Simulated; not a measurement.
Total energies of Au(CO)(SeMe) (C₂H₃AuOSe) from the program at PBE0-D4/def2-TZVPD, gas phase (1 Eh = 27.2114 eV = 2625.5 kJ/mol). The reference geometry is relaxed at PBE-D4/def2-SVP.

```csv
atom,x (Å),y (Å),z (Å)
Au1,-0.5397,0.6125,1.3167
C2,-1.3153,-0.0690,2.9542
O3,-1.7768,-0.5010,3.9167
Se4,0.4148,1.5033,-0.7010
C5,0.7504,-0.1670,-1.7165
H6,1.4573,-0.8224,-1.1769
H7,1.2033,0.1473,-2.6756
H8,-0.1940,-0.7037,-1.9175
```

| state | geometry | energy (Eh) |
| --- | --- | --- |
| charge 0 singlet | reference | -2690.19279 |
| charge -1 doublet | reference | -2690.21748 |
| charge -1 doublet | relaxed at PBE-D4/def2-SVPD | -2690.22173 |
| free Au atom (doublet) | – | -135.70230 |
| free C atom (triplet) | – | -37.80543 |
| free O atom (triplet) | – | -75.01925 |
| free Se atom (triplet) | – | -2401.20542 |
| free H atom (doublet) | – | -0.50104 |

In the def2 sets Au takes a core potential; there is no spin–orbit coupling.

(1) Work out the vertical electron affinity, to the doublet.

(2) How much does the charge -1 doublet relax, and what is the adiabatic electron affinity?

(3) What is the binding energy per atom against free atoms?

(1) E(charge 0 singlet) − E(charge -1 doublet) = -2690.19279 − (-2690.21748) = 0.02469 Eh = 0.67 eV.

(2) Relaxation: -2690.21748 − (-2690.22173) = 0.00425 Eh = 0.12 eV. Adiabatic electron affinity: 0.02894 Eh = 0.79 eV, without zero-point energy. 

(3) Atoms: 1 × (-135.70230) + 2 × (-37.80543) + 1 × (-75.01925) + 1 × (-2401.20542) + 3 × (-0.50104) = -2689.04095 Eh. Binding: -2689.04095 − (-2690.19279) = 1.15184 Eh = 31.34 eV, or 3.92 eV for each of 8 atoms (no zero-point energy, no counterpoise term).

At PBE0-D4/def2-TZVPD the highest occupied level of the charge -1 doublet lies above zero (up to 1.04 eV). By energy differences its removal costs 0.67 eV (vertical, to the charge 0 singlet, at PBE0-D4/def2-TZVPD); a positive level beside a positive removal energy at the same level points to self-interaction error. At PBE0-D4/def2-TZVPD the highest occupied level of the relaxed charge -1 doublet lies above zero (up to 0.25 eV). By energy differences its removal costs 0.79 eV (each at its own geometry, to the charge 0 singlet, at PBE0-D4/def2-TZVPD); the vertical value is larger still, so the positive level points to self-interaction error.

Timing: 3 timed runs behind this (PBE0-D4/def2-TZVPD single point; inputs of 8 atoms) needed 9.5 to 44 s of wall time each, on 2 threads of Arm Neoverse V1. Launch command: `dft run in.yaml --threads 2 --pin off --events-out ev --progress --plain --max-ram 4352MiB`. The hosts were shared with other jobs. The program was a development build.
